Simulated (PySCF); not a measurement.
Al2(mu-NH2)2(H)4 (Al2H8N2), SMILES [NH2][AlH2].[NH2][AlH2] (of the two monomers; the molecule is their bridged dimer), neutral, multiplicity 1. Geometry optimised at B3LYP-D3(BJ)/def2-SVP. The isomer is the one that the SMILES or the coordinates give; other isomers of the formula were not compared.

These are B3LYP-D3(BJ)/def2-SVP run with PySCF values and carry that method's errors.

Harmonic wavenumbers (cm⁻¹): 98, 341, 370, 401, 441, 454, 456, 523, 527, 594, 630, 647, 739, 744, 765, 776, 809, 849, 856, 859, 1551, 1561, 1906, 1908, 1912, 1916, 3496, 3497, 3564, 3565. Rotational constants (GHz): 6.440, 3.605, 2.559; symmetry number 4.

Task: Work out the zero-point energy and the ideal-gas rigid-rotor harmonic-oscillator thermochemistry at 298.15 K and 1 atm.

Result: ZPE = ½ Σ hcν = ½ × 36755 cm⁻¹ = 219.84 kJ/mol. H − E(el) = 240.40 kJ/mol. Entropy in J/(mol K): translation 164.87, rotation 97.66, vibration 55.56, total 318.09. G − E(el) = 145.56 kJ/mol. Cp = 122.74 J/(mol K). Modes under 150 cm⁻¹ make the vibrational entropy uncertain.
